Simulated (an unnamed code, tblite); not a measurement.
Cost and result up the ladder for ReO3(vinyl) (C2H3O3Re) (9 atoms). The state is a singlet with charge 0. Geometry: r2SCAN-D4/def2-SVP.

Cartesian coordinates in Å:
```
Re -0.8269 -1.0567 0.3976
O -0.1764 -2.6098 0.0882
O -0.6888 -0.5966 2.0397
O -2.4274 -0.9178 -0.1942
C 0.3056 0.2727 -0.6757
C 0.9639 1.3038 -0.1180
H 0.3539 0.1096 -1.7633
H 0.9412 1.5006 0.9592
H 1.5550 1.9940 -0.7334
```

The unnamed code on 4 threads of Intel Xeon 6975P-C on a shared host; xTB runs through tblite. Times are rough, summed over both states, and most runs start from the orbitals of an earlier one. PBE0-D4/def2-TZVP serves as the yardstick here, not as an exact answer. The other state is a triplet at its own geometry.

In the def2 sets Re takes a core potential; there is no spin–orbit coupling. The xTB rows come from tblite.

Run but left out: PBE-QIDH/def2-TZVP (singlet: restricted singlet, unstable in another Hartree–Fock run and untested here).

xTB has no spin-polarisation term.

```tsv
level	functions	triplet − singlet (eV)	difference from PBE0-D4/def2-TZVP (eV)
PBE-D4/def2-TZVP	213	2.31	0.06
PBE0-D4/def2-TZVP	213	2.26	0.00
GFN2-xTB	32	2.66	0.40
GFN1-xTB	35	2.68	0.43
r2SCAN-D4/def2-TZVP	213	2.08	-0.17
revPBE-D4/def2-TZVP	213	2.27	0.02
```

(1) Estimate how long each takes.

Results:

(1) revPBE-D4/def2-TZVP 2.8 s; PBE-D4/def2-TZVP 2.9 s; PBE0-D4/def2-TZVP 4.6 s; r2SCAN-D4/def2-TZVP 5 s. On shared hardware such times vary by a factor of up to 3.
